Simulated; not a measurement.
Task: Mt, 109 electrons, occupied as [Rn] 5f14 6d7 7s2 (a chosen configuration; the ground configuration is not known). Method: scalar-relativistic Kohn-Sham, Wu-Cohen GGA, spin-polarised, spherical densities, point nucleus; open shells are filled with parallel spins first (spin-orbit coupling, left out, can overturn this in heavy ions); computed with a radial shooting solver on a logarithmic mesh with Libxc functionals. Some entries of the table are withheld. Estimate them.

orbital  occ.  eigenvalue (hartree)  <1/r> (bohr^-1)
1s down     1             -6601.103            178.2
1s up       1             -6601.103            178.2
2s up       1             -1326.016            41.92
2s down     1             -1326.013            41.92
2p up       3             -1008.734            30.22
2p down     3             -1008.731            30.22
3s up       1             -352.2696            14.97
3s down     1             -352.2684            14.97
3p up       3             -267.4452            11.81
3p down     3             -267.4440            11.81
3d up       5             -214.2717            10.68
3d down     5             -214.2696            10.68
4s up       1             -98.84316            6.535
4s down     1             -98.84061            6.535
4p up       3             -71.43775            5.345
4p down     3             -71.43547            5.345
4d up       5             -51.19066            4.791
4d down     5             -51.18796            4.791
4f up       7             -31.95589            4.439
4f down     7             -31.95332            4.439
5s up       1             -24.76859            3.076
5s down     1             -24.76261            3.076
5p up       3             -15.74943            2.522
5p down     3             -15.74402            2.522
5d up       5              -8.48716            2.145
5d down     5              -8.48157            2.145
6s up       1              -4.16681            1.364
6s down     1              -4.14195            1.369
6p up       3              -1.87664            1.036
5f up       7              -1.83373              (1)
6p down     3              -1.83078            1.042
5f down     7              -1.82169              (2)
7s up       1              -0.32138           0.4808
7s down     1              -0.27813           0.4672
6d up       5              -0.23982           0.6589
6d down     2              -0.18444           0.6496

Result: 
(1) 5f up <1/r> (bohr^-1): 1.677
(2) 5f down <1/r> (bohr^-1): 1.681

Timing: the run behind this took 0.4 s of wall time on one thread (processor not recorded).
